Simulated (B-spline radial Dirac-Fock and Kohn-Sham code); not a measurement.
**Dipole and non-dipole photoemission parameters of Am 4f7/2**

System: atomic americium, [Rn] 5f7 7s2; threshold 446.0 eV (tabulated edge). Model: Dirac-Hartree-Slater photoionisation with a Latter tail; cross sections with all multipoles, angular parameters from the dipole term and its interference with E2. Program: a radial B-spline solver.

The run's input, task.json:

```json
{"items": [{
  "Z": 95,
  "q": 0,
  "cfg": [[1, 0, 2], [2, 0, 2], [2, 1, 6], [3, 0, 2], [3, 1, 6], [3, 2, 10], [4, 0, 2], [4, 1, 6], [4, 2, 10], [4, 3, 14], [5, 0, 2], [5, 1, 6], [5, 2, 10], [5, 3, 7], [6, 0, 2], [6, 1, 6], [7, 0, 2]],
  "A": 243,
  "rrms": 5.9048,
  "do": "xps",
  "hv": [52.1, 60, 61.2, 73.5, 80, 90.7, 129.0, 130.0, 200, 266.0, 393.0, 400, 493.0, 635.0, 665.0, 800, 860.0, 864.0, 888.0, 1486.9, 2100.0, 2610.0, 4000, 4410.0, 5000.0, 5414.7, 8850.0, 9740.0, 10500.0, 10800.0],
  "edges": {"K": 124982.0, "L1": 23808.0, "L2": 22952.0, "L3": 18510.0, "M1": 6133.0, "M2": 5739.0, "M3": 4698.0, "M4": 4096.0, "M5": 3890.0, "N1": 1620.0, "N2": 1438.0, "N3": 1165.0, "N4": 880.0, "N5": 829.0, "N6": 461.0, "N7": 446.0, "O1": 365.0, "O2": 298.0, "O3": 219.0, "O4": 116.0, "O5": 106.0}
}]}
```

Run with: `python xray2_run.py task.json out`

For linearly polarised light dσ/dΩ = σ/(4π) [1 + β P₂(cos θ) + (δ + γ cos²θ) sin θ cos φ], with θ from the polarisation vector and φ the angle between the beam and the projection of the electron momentum on the plane normal to the polarisation.

| hν (eV) | σ (kb) | β | γ | δ |
| --- | --- | --- | --- | --- |
| 493 | 215 | 1.801 | 0.111 | -0.003 |
| 635 | 2200 | 0.368 | -0.018 | -0.001 |
| 665 | 2160 | 0.348 | -0.024 | -0.001 |
| 800 | 1720 | 0.441 | -0.044 | 0.004 |
| 860 | 1520 | 0.504 | -0.050 | 0.007 |
| 864 | 1510 | 0.508 | -0.051 | 0.008 |
| 888 | 1440 | 0.532 | -0.052 | 0.009 |
| 1486.9 | 438 | 0.902 | 0.004 | 0.048 |
| 2100 | 165 | 1.025 | 0.155 | 0.078 |
| 2610 | 84.7 | 1.057 | 0.296 | 0.100 |
| 4000 | 20.7 | 1.044 | 0.659 | 0.155 |
| 4410 | 14.7 | 1.030 | 0.753 | 0.170 |
| 5000 | 9.39 | 1.007 | 0.877 | 0.193 |
| 5414.7 | ? | ? | ? | ? |
| 8850 | 1.08 | 0.858 | 1.461 | 0.332 |
| 9740 | 0.740 | 0.829 | 1.555 | 0.363 |
| 10500 | 0.547 | 0.805 | 1.627 | 0.389 |
| 10800 | 0.489 | 0.797 | 1.654 | 0.400 |

Problem. Give the values at Cr Kα (5414.7 eV).

Solution. σ = 7.03 kb, β = 0.990, γ = 0.958, δ = 0.208.

Values without a named source are computed, but for edge energies of neutral atoms, which are taken from tables.
